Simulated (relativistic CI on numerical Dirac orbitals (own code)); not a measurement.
Level scheme of Cf⁶⁹⁺

Computed by Dirac-Coulomb-Breit CI, orbitals from a KLI potential per configuration, a model potential for QED, unscaled Slater integrals (own radial code, finite nucleus).

Configurations in the expansion (outside the closed core [Ar]): 3d10 4s, 3d10 4p, 3d10 4d, 3d10 4f, 3d10 5s, 3d10 5p, 3d10 5d, 3d10 5f, 3d10 5g, 3d9 4p2, 3d9 4s2, 3d8 4s 4p2, 3d10 6s, 3d9 4p 4d, 3d10 6p, 3d10 6d. Levels of other configurations are missing.

```csv
No.,Configuration,Term,J,E (10³ cm⁻¹),%,Lifetime (s),jj configuration (%)
41,3d9 4p2(3P),4D,1/2,33014.3,80,,3d3/2^3 3d5/2^6 4p1/2 4p3/2 (100)
42,3d9 4p 4d,2D°,5/2,33017.7,32,,3d5/2^5 4p1/2 4d3/2 (100)
43,3d9 4p2(3P),4F,3/2,33062.2,42,,3d3/2^3 3d5/2^6 4p1/2 4p3/2 (100)
44,3d9 4p2(3P),4F,5/2,33070.1,55,,3d3/2^3 3d5/2^6 4p1/2 4p3/2 (100)
45,3d9 4p2(1D),2G,7/2,33096.5,60,,3d3/2^3 3d5/2^6 4p1/2 4p3/2 (100)
46,3d9 4p2(1D),2P,1/2,33123.4,43,,3d3/2^3 3d5/2^6 4p1/2 4p3/2 (100)
47,3d9 4p2(1D),2F,5/2,33147.0,52,,3d3/2^3 3d5/2^6 4p1/2 4p3/2 (100)
48,3d9 4p2(1D),2D,3/2,33155.6,41,,3d3/2^3 3d5/2^6 4p1/2 4p3/2 (100)
49,3d9 4p 4d,2P°,1/2,33597.1,48,,3d5/2^5 4p1/2 4d5/2 (100)
50,3d9 4p 4d,4F°,9/2,33598.1,58,,3d5/2^5 4p1/2 4d5/2 (100)
51,3d9 4p 4d,2D°,3/2,33605.0,51,,3d5/2^5 4p1/2 4d5/2 (100)
52,3d9 4p 4d,2H°,11/2,33630.8,41,,3d5/2^5 4p1/2 4d5/2 (100)
53,3d9 4p 4d,2D°,5/2,33654.5,31,,3d5/2^5 4p1/2 4d5/2 (100)
54,3d9 4p 4d,4D°,7/2,33668.0,31,,3d5/2^5 4p1/2 4d5/2 (100)
55,3d9 4p 4d,2P°,3/2,33677.3,29,,3d5/2^5 4p1/2 4d5/2 (100)
56,3d9 4p 4d,2F°,7/2,33682.4,29,,3d5/2^5 4p1/2 4d5/2 (100)
57,3d9 4p 4d,2F°,5/2,33692.4,38,,3d5/2^5 4p1/2 4d5/2 (100)
58,3d9 4p 4d,2G°,9/2,33700.3,37,,3d5/2^5 4p1/2 4d5/2 (100)
59,3d9 4p 4d,2P°,1/2,33993.7,42,,3d5/2^5 4p1/2 4d5/2 (90)
60,3d9 4p2(3P),4F,9/2,34743.4,66,,3d5/2^5 4p3/2^2 (100)
61,3d9 4p2(1D),2F,7/2,34744.0,52,,3d5/2^5 4p3/2^2 (100)
62,3d9 4p2(3P),2P,1/2,34761.4,68,,3d5/2^5 4p3/2^2 (100)
63,3d9 4p 4d,4H°,7/2,34788.7,60,,3d3/2^3 3d5/2^6 4p1/2 4d3/2 (100)
64,3d9 4p2(3P),2D,5/2,34789.5,62,,3d5/2^5 4p3/2^2 (100)
65,3d9 4p2(3P),2P,3/2,34798.1,48,,3d5/2^5 4p3/2^2 (100)
66,3d9 4p 4d,2D°,3/2,34833.3,44,,3d3/2^3 3d5/2^6 4p1/2 4d3/2 (100)
67,3d9 4p 4d,4G°,5/2,34874.1,46,,3d3/2^3 3d5/2^6 4p1/2 4d3/2 (100)
68,3d9 4p2(1S),2D,5/2,34897.2,64,,3d5/2^5 4p3/2^2 (100)
69,3d9 4p 4d,2P°,1/2,34941.7,50,,3d3/2^3 3d5/2^6 4p1/2 4d3/2 (99)
70,3d9 4p 4d,2F°,5/2,35039.5,41,,3d3/2^3 3d5/2^6 4p1/2 4d3/2 (100)
71,3d9 4p 4d,2D°,3/2,35082.3,42,,3d3/2^3 3d5/2^6 4p1/2 4d3/2 (100)
72,3d9 4p 4d,2P°,1/2,35396.3,76,,3d3/2^3 3d5/2^6 4p1/2 4d3/2 (90)
73,3d9 4p 4d,4P°,1/2,35626.8,52,,3d3/2^3 3d5/2^6 4p1/2 4d5/2 (100)
74,3d9 4p 4d,4D°,3/2,35655.9,36,,3d3/2^3 3d5/2^6 4p1/2 4d5/2 (100)
75,3d9 4p 4d,2H°,9/2,35683.6,37,,3d3/2^3 3d5/2^6 4p1/2 4d5/2 (100)
76,3d9 4p 4d,2F°,7/2,35686.2,30,,3d3/2^3 3d5/2^6 4p1/2 4d5/2 (100)
77,3d9 4p 4d,4F°,5/2,35698.0,32,,3d3/2^3 3d5/2^6 4p1/2 4d5/2 (100)
78,3d9 4p 4d,2P°,3/2,35727.2,30,,3d3/2^3 3d5/2^6 4p1/2 4d5/2 (100)
79,3d9 4p 4d,2F°,7/2,35747.0,28,,3d3/2^3 3d5/2^6 4p1/2 4d5/2 (100)
80,3d9 4p 4d,2D°,5/2,35761.2,32,,3d3/2^3 3d5/2^6 4p1/2 4d5/2 (100)
81,3d9 4p 4d,4P°,5/2,36548.3,50,,3d5/2^5 4p3/2 4d3/2 (99)
82,3d9 4p 4d,4P°,1/2,36573.6,38,,3d5/2^5 4p3/2 4d3/2 (99)
83,3d9 4p 4d,2G°,9/2,36576.8,36,,3d5/2^5 4p3/2 4d3/2 (99)
84,3d9 4p 4d,2P°,3/2,36579.2,26,,3d5/2^5 4p3/2 4d3/2 (99)
85,3d9 4p 4d,4F°,7/2,36580.4,26,,3d5/2^5 4p3/2 4d3/2 (100)
86,3d9 4p 4d,2H°,11/2,36603.1,49,,3d5/2^5 4p3/2 4d3/2 (99)
87,3d9 4p 4d,4F°,7/2,36623.8,29,,3d5/2^5 4p3/2 4d3/2 (99)
88,3d9 4p 4d,2F°,5/2,36627.7,58,,3d5/2^5 4p3/2 4d3/2 (99)
89,3d9 4p 4d,2P°,1/2,36640.0,67,,3d5/2^5 4p3/2 4d3/2 (99)
90,3d9 4p 4d,2D°,3/2,36658.2,51,,3d5/2^5 4p3/2 4d3/2 (99)
91,3d9 4p 4d,2F°,5/2,36658.2,29,,3d5/2^5 4p3/2 4d3/2 (100)
92,3d9 4p 4d,2F°,5/2,36664.2,29,,3d5/2^5 4p3/2 4d3/2 (99)
93,3d9 4p 4d,2G°,9/2,36674.7,39,,3d5/2^5 4p3/2 4d3/2 (98)
94,3d9 4p 4d,2D°,3/2,36683.1,30,,3d5/2^5 4p3/2 4d3/2 (100)
95,3d9 4p 4d,2F°,7/2,36701.8,31,,3d5/2^5 4p3/2 4d3/2 (99)
96,3d9 4p2(1D),2D,3/2,36783.2,34,,3d3/2^3 3d5/2^6 4p3/2^2 (100)
97,3d9 4p2(3P),4P,1/2,36802.1,55,,3d3/2^3 3d5/2^6 4p3/2^2 (100)
98,3d9 4p2(3P),2F,7/2,36803.7,39,,3d3/2^3 3d5/2^6 4p3/2^2 (100)
99,3d9 4p2(1D),2F,5/2,36804.7,33,,3d3/2^3 3d5/2^6 4p3/2^2 (100)
100,3d9 4p2(1S),2D,3/2,36938.5,67,,3d3/2^3 3d5/2^6 4p3/2^2 (100)
101,3d9 4p 4d,4H°,13/2,37173.1,100,,3d5/2^5 4p3/2 4d5/2 (100)
102,3d9 4p 4d,2D°,5/2,37231.2,58,,3d5/2^5 4p3/2 4d5/2 (99)
103,3d9 4p 4d,2P°,3/2,37244.4,59,,3d5/2^5 4p3/2 4d5/2 (99)
104,3d9 4p 4d,4F°,9/2,37249.8,53,,3d5/2^5 4p3/2 4d5/2 (100)
105,3d9 4p 4d,4G°,11/2,37269.5,78,,3d5/2^5 4p3/2 4d5/2 (100)
106,3d9 4p 4d,2F°,7/2,37272.6,49,,3d5/2^5 4p3/2 4d5/2 (100)
107,3d9 4p 4d,2F°,7/2,37313.6,54,,3d5/2^5 4p3/2 4d5/2 (100)
108,3d9 4p 4d,2D°,5/2,37325.4,53,,3d5/2^5 4p3/2 4d5/2 (100)
109,3d9 4p 4d,4F°,9/2,37327.4,50,,3d5/2^5 4p3/2 4d5/2 (100)
110,3d9 4p 4d,2P°,1/2,37343.5,50,,3d5/2^5 4p3/2 4d5/2 (99)
```

Energies count from the lowest computed level; ° marks odd parity; lifetimes are radiative, by E1, M1, E2, M2 decay to levels of this space only; some are left blank where a channel outside the calculation adds to the decay or the decay crosses a small, uncertain gap. Percentages are summed over parent terms; the parents shown are those of the largest component, closed shells are left out there. Filled j subshells are mostly left out of the jj labels.

The mean weight of the leading LS term, summed over parents, in these 70 levels is 47 %, and that of the leading jj configuration (from the same eigenvectors) 99 %, so jj coupling describes them better and the LS labels are nominal.

At this charge energies of transitions that change n are usually good to better than 1 %, and those within a shell (Δn = 0) to a few per cent.

LS names give the leading component of a level, which can be under half, so a name can repeat, a term be missing and a line seem to break the LS rules.

The run behind this took 1.2 s on one thread (processor not recorded).
